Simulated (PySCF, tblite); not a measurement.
Isomers of C6H10SSi2, one GFN2-xTB conformer each. Single-point energies are computed at PBE0/pcSseg-1 (PySCF, gas phase, no added dispersion term), electronic only.

Task: Rank them by PBE0/pcSseg-1 energy, lowest first (kJ/mol).
A. `[CH3:1][C:2](=[S:3])[C:4]1=[CH:5][SiH2:6][CH:7]=[CH:8][SiH2:9]1` with C1–C2–C4–C5 12°, C4–C5–Si6–C7 5°, C5–Si6–C7–C8 -6°, C7–C8–Si9–C4 8°, C2–C4–Si9–C8 174°
B. `[SH:1][SiH2:2][SiH2:3][c:4]1[cH:5][cH:6][cH:7][cH:8][cH:9]1` with H–S1–Si2–Si3 57°, S1–Si2–Si3–C4 -172°, Si2–Si3–C4–C5 -15°
C. `[SiH3:1][S:2][C:3]1=[CH:4][C@@:5]2([SiH3:6])[CH:7]=[CH:8][C@@H:9]12` with Si1–S2–C3–C4 1°

Result: B (0.0), A (187.7), C (347.5).

As drawn, the lowest has an aromatic ring, an S–H bond and an Si–Si bond, which the highest lacks; the highest has a four-membered ring and a C=C bond outside aromatic rings, which the lowest lacks. GFN2-xTB itself gives, in the same order: 0.0, 220.9, 186.5. Both levels put the same isomer lowest; measured from each level's own lowest isomer, the values differ by up to 161.0 kJ/mol ([SiH3]SC1=C[C@@]2([SiH3])C=C[C@@H]12: 186.5 against 347.5).

Task: Which frontier levels, dipoles and rotational constants go with these structures?

Result: 
| SMILES | HOMO (eV, PBE0/pcSseg-1) | LUMO (eV) | dipole (D) | A, B, C (MHz) |
| --- | --- | --- | --- | --- |
| S[SiH2][SiH2]c1ccccc1 | -7.16 | -0.87 | 2.66 | 3264, 396.8, 359.2 |
| CC(=S)C1=C[SiH2]C=C[SiH2]1 | -6.60 | -2.88 | 2.54 | 1792, 690.2, 508.8 |
| [SiH3]SC1=C[C@@]2([SiH3])C=C[C@@H]12 | -6.33 | -0.50 | 1.23 | 2006, 562.1, 496.6 |

Task: What happens when harmonic zero-point energies from GFN2-xTB frequencies are added?

Result: 
```csv
SMILES,ZPE (kJ/mol),electronic (kJ/mol),with ZPE (kJ/mol)
S[SiH2][SiH2]c1ccccc1,339.9,0.0,0.0
CC(=S)C1=C[SiH2]C=C[SiH2]1,341.7,187.7,189.4
[SiH3]SC1=C[C@@]2([SiH3])C=C[C@@H]12,330.6,347.5,338.2
```

The zero-point energies span 11.1 kJ/mol. The order is unchanged.

Wall-clock times with 19 atoms in the input: PBE0/pcSseg-1 NMR shielding in PySCF (3 runs), 56 s to 1.9 min each. They ran on one thread of Arm Neoverse N1 or Arm Neoverse V2. The hosts were shared with other jobs.
